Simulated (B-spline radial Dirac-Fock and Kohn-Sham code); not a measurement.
**Compton profile of Th⁵⁸⁺**

System: the Th⁵⁸⁺ ion, [Ar] 3d10 4s2 4p2.

Input of the calculation (task.json; shells as n, l, electrons):

```json
{"items": [{
  "Z": 90,
  "q": 58,
  "cfg": [[1, 0, 2], [2, 0, 2], [2, 1, 6], [3, 0, 2], [3, 1, 6], [3, 2, 10], [4, 0, 2], [4, 1, 2]],
  "A": 232,
  "rrms": 5.7848,
  "do": ["scatter"],
  "s": [0.0, 0.09, 0.1, 0.12, 0.15, 0.17, 0.21, 0.25, 0.3, 0.35, 0.42, 0.5, 0.6, 0.72, 0.85, 1.02, 1.22, 1.45, 1.73, 2.07, 2.47, 2.94, 3.51],
  "pz": [0, 0.1, 0.2, 0.3, 0.4, 0.5, 0.6, 0.8, 1.0, 1.2, 1.4, 1.6, 1.8, 2.0, 2.5, 3.0, 4.0, 5.0, 7.0, 10.0, 15.0, 20.0, 30.0, 40.0, 60.0, 100.0],
  "hv_scatter": [1000, 2000, 8047.8, 17479.3, 20000, 50000, 200000, 500000]
}]}
```

Run with: `python xray_run.py task.json out`

These are calculated numbers from a B-spline atomic structure program; the model is the impulse approximation on Dirac-Fock orbitals of the configuration average with a finite nucleus. pz is in atomic units of momentum; subshell profiles are per electron, for a selection of subshells; open shells are spread over both j values by their weights.

```tsv
pz	J total	J 2s1/2	J 2p1/2	J 2p3/2	J 4p3/2
0	1.071	0.0275	0.0132	0.0156	0.0669
0.4	1.068	0.0275	0.0132	0.0156	0.0669
0.5	1.067	0.0274	0.0132	0.0156	0.0669
0.6	1.066	0.0274	0.0132	0.0156	0.0669
0.8	1.062	0.0274	0.0132	0.0156	0.0668
1	1.057	0.0274	0.0132	0.0156	0.0668
1.2	1.051	0.0273	0.0132	0.0156	0.0667
1.4	1.045	0.0273	0.0132	0.0156	0.0666
1.6	1.037	0.0272	0.0132	0.0156	0.0664
1.8	1.029	0.0272	0.0132	0.0156	0.0662
2	1.019	0.0271	0.0132	0.0156	0.0658
2.5	0.9932	0.0269	0.0132	0.0156	0.0645
3	0.9636	0.0267	0.0132	0.0156	0.0623
4	0.8985	0.0261	0.0132	0.0156	0.0553
5	0.8324	0.0254	0.0132	0.0155	0.0453
7	0.7162	0.0235	0.0132	0.0155	0.0237
10	0.5837	0.0201	0.0130	0.0152	0.00835
15	0.3908	0.0138	0.0124	0.0140	0.00656
20	0.2472	0.00840	0.0112	0.0121	0.00257
30	0.1083	0.00242	0.00783	0.00739	0.000545
40	0.05373	0.000851	0.00476	0.00383	0.000464
60	0.01813	0.000655	0.00153	0.000898	0.000131
100	0.004304	0.000319	0.000197	6.73e-05	9.04e-06
```

J(0) = 1.071. The 4s1/2 subshell gives the largest part, 18 %.

Mean momentum ⟨p⟩ by subshell (a.u.): 1s1/2 107, 2s1/2 38.1, 2p1/2 49.5, 2p3/2 40.4, 3s1/2 19.4, 3p1/2 23.0, 3p3/2 20.4, 3d3/2 24.4, 3d5/2 23.5, 4s1/2 12.1, 4p1/2 13.6, 4p3/2 12.6.
